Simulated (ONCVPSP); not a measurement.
# Ca (Z = 20) ONCV: all-electron and pseudo phase curves

| Item | Value |
| --- | --- |
| Element | calcium (Ca) |
| Generator | ONCVPSP 4.0.1 |
| Type | optimised norm-conserving Vanderbilt (ONCV) |
| Functional | LDA (Perdew-Wang 92) |
| Relativity | scalar-relativistic |
| Frozen core | [Ne] |
| Valence charge | 10 |
| Reference configuration | 3s2 3p6 4s2 |
| Partial waves | 3s+4s: rc 1.75 bohr, ncon 5, nbas 8, qcut 5.4 1/bohr, 2 projectors; 3p: rc 1.30 bohr, ncon 4, nbas 8, qcut 5.8 1/bohr, 2 projectors, debl 2.4 Ha; d scattering state at 0.27 Ha: rc 1.45 bohr, ncon 4, nbas 8, qcut 5.7 1/bohr, 2 projectors, debl 1.8 Ha |
| Local potential | polynomial inside 1.00 bohr (lpopt 1, dvloc0 0 Ha) |
| Core correction | Teter function, fcfact 5.25, rcfact 1.35 |

In the d channel the program set the typed energies aside and used 0.050, 1.850 Ha.

The phase is arctan(r·R′/R) of the radial function R(r), unwrapped; energies in Ha, scanned from -3 to 5 Ha. A pole is an energy at which the radial function vanishes at the test radius. The pseudo phase is shifted by a multiple of π to meet the all-electron one at the reference energy, and phase errors are pseudo minus all-electron; the curves can meet again beyond the range given. Levels narrower than the energy grid can be missing from the lists of poles.

Problem. For each channel, where are the poles, and over which energies does the pseudopotential scatter like the atom?

Solution.

| channel | radius (bohr) | reference energy (Ha) | poles, all-electron | poles, pseudo | unbroken range about the reference energy with phases within 0.05 rad | phase error 1 Ha above the reference energy (rad) |
| --- | --- | --- | --- | --- | --- | --- |
| s | 1.77 | -0.14 | -1.21 | -1.21 | the whole range | -0.000 |
| p | 1.32 | -1.03 | 1.40 | 1.40 | the whole range | -0.000 |
| d | 1.47 | 0.05 | 1.51 | 1.51 | below 4.3 | -0.000 |

Phases in the p channel:

| E (Ha) | all-electron | pseudo |
| --- | --- | --- |
| -2.98 | 0.670 | 0.670 |
| -2.54 | 0.363 | 0.363 |
| -2.10 | -0.101 | -0.101 |
| -1.66 | -0.596 | -0.596 |
| -1.22 | -0.950 | -0.950 |
| -0.78 | -1.168 | -1.168 |
| -0.34 | -1.306 | -1.306 |
| 0.10 | -1.401 | -1.401 |
| 0.54 | -1.471 | -1.471 |
| 0.98 | -1.526 | -1.527 |
| 1.42 | -1.573 | -1.573 |
| 1.86 | -1.615 | -1.615 |
| 2.30 | -1.655 | -1.655 |
| 2.74 | -1.695 | -1.695 |
| 3.18 | -1.737 | -1.738 |
| 3.62 | -1.785 | -1.786 |
| 4.06 | -1.843 | -1.845 |
| 4.50 | -1.918 | -1.921 |
| 4.94 | -2.021 | -2.028 |

The ONCVPSP run behind this took 6.3 s of wall time on one thread (processor not recorded).
